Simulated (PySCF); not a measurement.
Compound: C6H11PSe.
SMILES: `[Se]=[P@]12CC[C@H](CC1)C2`

Computed with PySCF at PBE0/pcSseg-1, non-relativistic, on one gas-phase PBE0-D3(BJ)/def2-SVP geometry that isn't relaxed in the solvent. The solvent is an IEF-PCM continuum (cavity from Bondi-type radii × 1.2). Specific hydrogen bonds and non-electrostatic terms are outside this model. Spin–orbit coupling is left out although an atom past zinc is present.

```
run  E − E(gas) (kcal/mol)  HOMO (eV)  HOMO–LUMO gap (eV)  dipole (D)
gas                   0.00      -5.94                6.38        5.18
  P                  -3.84      -6.13                6.70        6.21
  Q                  -6.09      -6.26                6.85        6.84
```

Q: The runs were made in benzene and chloroform. Which run belongs to which solvent?

A: P = benzene, Q = chloroform. The dielectric constants are 2.271 (benzene), 4.711 (chloroform), and the energy falls further as ε rises. In this model the ground state sees the solvent through ε alone.

Q: How constant is the ratio of the lowering to (ε − 1)/(2ε + 1)?

A: 
```csv
solvent,(ε − 1)/(2ε + 1),E − E(gas) (kcal/mol),ratio (kcal/mol),polarisation term (kcal/mol)
benzene,0.229,-3.84,-16.7,-4.32
chloroform,0.356,-6.09,-17.1,-7.32
```

The ratio changes by +2.2 % in size from benzene to chloroform. The polarisation term is half the interaction of the solute with the induced surface charges.

Run times: 3 timed runs behind this (PBE0/pcSseg-1 NMR shielding; inputs of 19 atoms) took 44 to 49 s of wall time each, on one thread of Arm Neoverse V1. The hosts were shared with other jobs.
